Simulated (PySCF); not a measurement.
# Broadened absorption spectrum of C6H7FS

Species: C6H7FS.
SMILES: `C#C[C@@]1(F)CCCS1`

Method used: TDDFT wB97X-D/def2-SVPD, vertical, gas phase, core orbitals frozen in the response (PySCF 2.14.0, density-fitted response routines). One conformer (not necessarily the lowest) at the GFN2-xTB geometry, without solvent, vibrations or thermal averaging.

Computed states:

```tsv
state	E (eV)	f
S1	5.25	0.0043
S2	6.21	0.0035
S3	6.42	0.014
S4	6.58	0.0060
S5	6.81	0.020
S6	6.97	0.0025
S7	7.13	0.037
S8	7.50	0.022
```

Each state is given a Gaussian of 0.5 eV full width at half maximum, with ε(max) = 2.175×10⁸ f / Δν̃ (Δν̃ the width in cm⁻¹). The width is an assumption, not a result. The curve ends short of the highest state used, and states not computed would add to its high-energy end.

(1) What does the envelope look like, and where are its maxima?

(2) Coming from long wavelengths, where does ε first pass 100 L mol⁻¹ cm⁻¹?

(3) On this curve, what absorbance would a 10⁻⁵ mol/L sample give at 248 nm over a 1 cm path?

Answers

(1) 
| λ (nm) | ε (L mol⁻¹ cm⁻¹) |
| --- | --- |
| 179.7 | 2389 |
| 181.4 | 2204 |
| 183.2 | 2018 |
| 184.9 | 1865 |
| 186.7 | 1730 |
| 188.4 | 1623 |
| 190.1 | 1525 |
| 191.9 | 1417 |
| 193.6 | 1300 |
| 195.4 | 1154 |
| 197.1 | 1000 |
| 198.8 | 838 |
| 200.6 | 668 |
| 202.3 | 520 |
| 204.1 | 384 |
| 205.8 | 279 |
| 207.5 | 197 |
| 209.3 | 132 |
| 211.0 | 89 |
| 212.8 | 59 |
| 214.5 | 43 |
| 216.2 | 37 |
| 218.0 | 39 |
| 219.7 | 48 |
| 221.5 | 65 |
| 223.2 | 85 |
| 224.9 | 109 |
| 226.7 | 137 |
| 228.4 | 163 |
| 230.2 | 189 |
| 231.9 | 209 |
| 233.6 | 223 |
| 235.4 | 230 |
| 237.1 | 229 |
| 238.9 | 221 |
| 240.6 | 207 |
| 242.3 | 188 |
| 244.1 | 165 |
| 245.8 | 143 |
| 247.6 | 119 |
| 249.3 | 97 |
| 251.0 | 78 |
| 252.8 | 60 |
| 254.5 | 46 |
| 256.3 | 34 |
| 258.0 | 25 |
| 259.7 | 18 |
| 261.5 | 13 |
| 263.2 | 9 |
| 265.0 | 6 |
| 266.7 | 4 |
| 268.4 | 3 |
| 270.2 | 2 |
| 271.9 | 1 |
| 273.7 | 1 |
| 275.4 | 0 |

Maxima: 236 nm (5.25 eV), ε about 230, made up of S1 (100%) (ε in L mol⁻¹ cm⁻¹; maxima over ε = 5, shares over 10%). At its high-energy end, 6.90 eV, the curve is still rising (ε about 2400, from S5 and S7).

(2) At about 249 nm (4.98 eV), 0.27 eV below S1.

(3) 248 nm is 4.999 eV, where ε is about 110 L mol⁻¹ cm⁻¹, so A = ε c l ≈ 0.0011 (Beer–Lambert, with the gas-phase spectrum and the assumed width).

Timing: the TDDFT wB97X-D/def2-SVPD run behind this (15 atoms in its input) took 54 s on one thread (processor not recorded).
